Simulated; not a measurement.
Species: C₇H₁₃, charge 0, multiplicity 2. It need not be the lowest isomer of its formula. 
Geometry from a B3LYP-D3(BJ)/def2-TZVP optimisation:
```xyz
20

C      3.2140     0.4936     0.3838
C      1.9361    -0.0383    -0.1700
C      0.6932     0.4673     0.1436
C     -0.5362     0.0306    -0.3364
C     -0.6456    -1.1017    -1.3125
C     -1.8104     0.6429     0.1604
C     -2.6454    -0.3149     1.0249
H      3.7699    -0.2783     0.9278
H      3.0377     1.3252     1.0682
H      3.8809     0.8475    -0.4104
H      2.0122    -0.8726    -0.8587
H      0.6682     1.2966     0.8480
H     -0.5223    -2.0747    -0.8227
H      0.1186    -1.0409    -2.0903
H     -1.6217    -1.1082    -1.8005
H     -1.5859     1.5439     0.7359
H     -2.4216     0.9587    -0.6945
H     -2.9118    -1.2175     0.4721
H     -3.5717     0.1624     1.3509
H     -2.0866    -0.6190     1.9119
```
Charge 0, spin multiplicity 2.

Total electronic energies in hartree. Correlated levels leave the core frozen unless marked. Open shells are spin-unrestricted. No spin-orbit coupling. Non-relativistic. CBS marks a two-point X^-3 extrapolation of the correlation energy; Hartree-Fock from the larger set. [CCSD(T)-MP2]/basis is that difference in the basis named.

The UHF reference is spin-contaminated (<S^2> 0.19 over the pure value in the largest basis). 

| level | program | energy (Eh) |
|---|---|---|
| PBE-D4/def2-TZVPD | unnamed code + dftd4 | -274.24642 |
| PBE0-D4/def2-TZVPD | unnamed code + dftd4 | -274.29298 |
| PBE0/def2-TZVPD | unnamed code | -274.27993 |
| LC-wPBE-D3(BJ)/def2-TZVPD | unnamed code + dftd3 | ___ |
| wB97M-V/def2-TZVPD | unnamed code | -274.46113 |
| SCS-MP2/cc-pVDZ | unnamed code | -273.57742 |
| SCS-MP2/cc-pVTZ | unnamed code | -273.87189 |
| CCSD(T)/cc-pVDZ | unnamed code | -273.71535 |
| RI-MP2/CBS(cc-pVTZ,cc-pVQZ)+[CCSD(T)-MP2]/cc-pVTZ | unnamed code | -274.1441 |

Question: What belongs in the gaps?

Answer: 
- LC-wPBE-D3(BJ)/def2-TZVPD, energy (Eh): -274.45954
